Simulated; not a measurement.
# Reading a saddle point

A first-order saddle point of CH7AsZn, closed shell, PBE0-D4/def2-TZVP, with one imaginary mode of 1284i cm⁻¹:

Zn1  (0.176, -0.430, -0.062)
H2  (1.475, -0.055, 1.092)
C3  (-0.556, -1.707, -1.353)
H4  (1.553, 1.060, 1.159)
As5  (0.168, 2.003, 0.842)
H6  (-1.102, -1.181, -2.139)
H7  (-1.244, -2.393, -0.852)
H8  (0.240, -2.297, -1.813)
H9  (-0.370, 3.437, 0.925)
H10  (-0.340, 1.563, 2.200)
(Å)

Program: an electronic-structure code. Basis: def2-TZVPP and def2-QZVPP. Cores are frozen in the correlated methods. The 3s and 3p shells of Cu and Zn are frozen; filled d shells are correlated. The def2 sets are not built for correlating such inner shells, so the correlated values are less sure here. Extrapolation: Hartree–Fock as exp(−7.88 √X), correlation as X^−2.97.

(1) Which contacts change along the imaginary mode, and what lies on either side? (Judge from chemistry; the calculation decides.)

(2) Which side is lower, and how far does the saddle lie above each? (Judge from chemistry; the value comes from the calculation.)

The T1 diagnostic stays at or below 0.014.

Answers

(1) Computed: The step is CH₄Zn ([CH3][ZnH]) + AsH₃ → CH₅AsZn ([CH3][Zn][AsH2]) + H₂, with the molecules in contact on both sides. Shortening one way: Zn1–As5, H2–H4; lengthening the same way: Zn1–H2, H4–As5.
| pair | one side (Å) | saddle (Å) | other side (Å) |
| --- | --- | --- | --- |
| Zn1–As5 | 3.06 | 2.60 | 2.39 |
| H2–H4 | 3.71 | 1.12 | 0.75 |
| Zn1–H2 | 1.55 | 1.78 | 3.09 |
| H4–As5 | 1.52 | 1.70 | 3.66 |

(2) The calculation gives: The side with Zn1–As5, H2–H4 short is lower by 48.7 kJ/mol; the saddle lies 201.8 kJ/mol above it and 153.1 kJ/mol above the other (CCSD(T) at an estimated basis limit (MP2 extrapolated from triple and quadruple zeta, plus CCSD(T) − MP2 in triple zeta); electronic energies).

Labels in which every atom is bracketed show which atoms are joined, not bond orders.

For scale, one of the runs: CCSD(T)/def2-TZVPP, 241 basis functions, launched by `dft run in.yaml --threads 8 --pin off --events-out ev --progress --plain --max-ram 19148MiB`. Time: 110 s of wall clock on 8 CPU threads of an Arm Neoverse V1; the host was shared. Peak host memory: 4.6 GiB.
